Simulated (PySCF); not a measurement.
Isomers of C6H8O, mass 96.058 u with the commonest isotopes. Method used: B3LYP/def2-SVPD in PySCF (dipole) on a GFN2-xTB geometry, gas phase. One conformer each, none proved a minimum here; rigid rotors.

Question: Order these by rotational constant A, smallest first.
A. `[CH2:1]=[C:2]=[C:3]=[CH:4][CH2:5][O:6][CH3:7]` with C3–C4–C5–O6 -139°, C4–C5–O6–C7 -179°
B. `[CH:1]#[C:2][C:3](=[CH2:4])[O:5][CH2:6][CH3:7]` with C2–C3–O5–C6 180°, C3–O5–C6–C7 180°
C. `[CH2:1]=[CH:2][C@@H:3]1[CH:4]=[CH:5][O:6][CH2:7]1` with C1–C2–C3–C4 -121°
D. `[CH:1]#[C:2][CH2:3][C@@H:4]1[CH2:5][CH2:6][O:7]1` with C2–C3–C4–C5 -70°
E. `[OH:1][CH2:2][CH:3]1[CH:4]=[CH:5][CH:6]=[CH:7]1` with H–O1–C2–C3 50°, O1–C2–C3–C4 55°
F. `[CH3:1]/[CH:2]=[C:3]1[CH:4]=[C:5]\1[O:6][CH3:7]` with C4–C5–O6–C7 179°

Answer: E (4936 MHz), B (5888 MHz), F (6218 MHz), C (6844 MHz), D (7592 MHz), A (14637 MHz).

Question: Order these by out-of-plane moment Σ m c² = (Ia + Ib − Ic)/2, largest first.
A. `[CH:1]#[C:2][CH2:3][C@@H:4]1[CH2:5][CH2:6][O:7]1` with C2–C3–C4–C5 -70°
B. `[OH:1][CH2:2][CH:3]1[CH:4]=[CH:5][CH:6]=[CH:7]1` with H–O1–C2–C3 50°, O1–C2–C3–C4 55°
C. `[CH2:1]=[C:2]=[C:3]=[CH:4][CH2:5][O:6][CH3:7]` with C3–C4–C5–O6 -139°, C4–C5–O6–C7 -179°
D. `[CH2:1]=[CH:2][C@@H:3]1[CH:4]=[CH:5][O:6][CH2:7]1` with C1–C2–C3–C4 -121°
E. `[CH3:1]/[CH:2]=[C:3]1[CH:4]=[C:5]\1[O:6][CH3:7]` with C4–C5–O6–C7 179°

Answer: B (41.84 u·Å²), D (15.02 u·Å²), A (13.43 u·Å²), C (9.32 u·Å²), E (3.17 u·Å²).

Question: Order these by dipole moment, smallest first.
A. `[CH2:1]=[CH:2][C@@H:3]1[CH:4]=[CH:5][O:6][CH2:7]1` with C1–C2–C3–C4 -121°
B. `[CH3:1]/[CH:2]=[C:3]1[CH:4]=[C:5]\1[O:6][CH3:7]` with C4–C5–O6–C7 179°
C. `[CH:1]#[C:2][CH2:3][C@@H:4]1[CH2:5][CH2:6][O:7]1` with C2–C3–C4–C5 -70°
D. `[CH2:1]=[C:2]=[C:3]=[CH:4][CH2:5][O:6][CH3:7]` with C3–C4–C5–O6 -139°, C4–C5–O6–C7 -179°

Answer: A (0.94 D), D (1.33 D), C (1.52 D), B (1.67 D).

| SMILES | point group | Ia (u·Å²) | Ib (u·Å²) | Ic (u·Å²) | κ | μa (D) | μb (D) | μc (D) |
| --- | --- | --- | --- | --- | --- | --- | --- | --- |
| C=C=C=CCOC | C1 | 34.53 | 576.18 | 592.06 | -1.00 | 0.42 | 0.90 | 0.89 |
| C=C[C@@H]1C=COC1 | C1 | 73.85 | 271.76 | 315.56 | -0.90 | 0.83 | 0.22 | 0.38 |
| C/C=C1C=C\1OC | near Cs | 81.28 | 338.25 | 413.20 | -0.89 | 1.53 | 0.67 | 0.02 |
| C#CC(=C)OCC | Cs | 85.83 | 337.22 | 416.72 | -0.88 | 1.05 | 0.73 | 0.00 |
| C#CC[C@@H]1CCO1 | C1 | 66.57 | 321.39 | 361.10 | -0.94 | 0.20 | 1.48 | 0.24 |
| OCC1C=CC=C1 | – | 102.38 | 222.18 | 240.88 | -0.88 | 0.91 | 0.83 | 1.00 |

Time and hardware: 6 timed runs behind this (TDDFT B3LYP/def2-SVPD; inputs of 15 atoms) took 28 to 53 s of wall time each (median 30 s), on one thread of Intel Xeon 6975P-C (where recorded). Some hosts were shared with other jobs, which can slow a run.
